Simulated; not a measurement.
The terbium ion Tb+, 64 electrons, occupied as [Xe] 4f9 6s1.

Calculated with a radial shooting solver on a logarithmic mesh with Libxc functionals: Dirac Kohn-Sham, PBE, spin-unpolarised, spherical densities, finite nucleus; open shells fill j = l - 1/2 first; Fermi nuclear charge, rms radius 5.06 fm.

Energy parts (hartree):
total: -11717.7775
kinetic: 12813.2678
electron-nucleus: -28830.3535
Hartree: 4556.4034
exchange-correlation: -257.0952

Orbitals (lengths in bohr, moments of r in powers of bohr):
orbital  occ.  eigenvalue (hartree)      <r>      <r^2>      <r^4>
1s1/2       2             -1903.671  0.02151  0.0006317  1.064e-06
2s1/2       2             -315.5952  0.09096   0.009829  0.0001675
2p1/2       2             -299.9423  0.07589   0.007124  0.0001034
2p3/2       4             -272.5060  0.08284   0.008354  0.0001370
3s1/2       2             -70.16577   0.2389    0.06538   0.006467
3p1/2       2             -63.35462   0.2286    0.06080   0.005860
3p3/2       4             -57.69077   0.2418    0.06780   0.007233
3d3/2       4             -45.95069   0.2141    0.05394   0.005196
3d5/2       6             -44.71497   0.2182    0.05589   0.005546
4s1/2       2             -14.07706   0.5415     0.3312     0.1598
4p1/2       2             -11.40788   0.5528     0.3480     0.1815
4p3/2       4             -10.14776   0.5830     0.3868     0.2243
4d3/2       4              -5.75181   0.6178     0.4434     0.3217
4d5/2       6              -5.52429   0.6286     0.4589     0.3448
4f5/2       6              -0.35548   0.8949      1.103      4.303
4f7/2       3              -0.32672   0.9150      1.164      4.984
5s1/2       2              -1.97543    1.328      1.986      5.904
5p1/2       2              -1.25981    1.500      2.560      10.31
5p3/2       4              -1.09910    1.603      2.927      13.57
5d3/2       0              -0.26099    2.758      9.199      167.2
5d5/2       0              -0.25163    2.840      9.748      187.2
6s1/2       1              -0.32090    3.766      15.97      384.6
6p1/2       0              -0.20784    4.697      24.87      938.9
6p3/2       0              -0.19442    4.947      27.53       1141

The highest occupied level is 6s1/2 at -8.732 eV. The electron density at the nucleus is 6.867e+05 e/bohr^3.

Run time: the calculation behind this took 0.18 s on one thread (processor not recorded).
